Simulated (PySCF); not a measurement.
Ligands exchanged one at a time, Sn OCH3-SH. All species are isolated molecules in the gas phase. One relaxed conformer stands for each flexible species; it need not be the lowest. Strings in code marks are SMILES.

These are PBE-D3(BJ)/def2-TZVP // PBE0-D3(BJ)/def2-SVP (PySCF) values and carry that method's errors. All candidates: neutral, multiplicity 1. Excitations are Tamm–Dancoff values on a coarser integration grid. The basis has no diffuse functions, so Rydberg states are missing or too high.

- S1 excitation (TDA) = 3.74 eV
- T1 excitation (TDA) = 3.48 eV
- LUMO = -2.70 eV

**Question.** Name which member has these values.
(A) `C[O][Sn]([SH])([SH])[SH]`
(B) `[SH][Sn]([SH])([SH])[SH]`
(C) `C[O][Sn]([SH])([O]C)[O]C`

**Answer.** C, `C[O][Sn]([SH])([O]C)[O]C`. The others give `[SH][Sn]([SH])([SH])[SH]`: 3.60 eV, 3.28 eV, -3.03 eV; `C[O][Sn]([SH])([SH])[SH]`: 3.56 eV, 3.34 eV, -2.91 eV
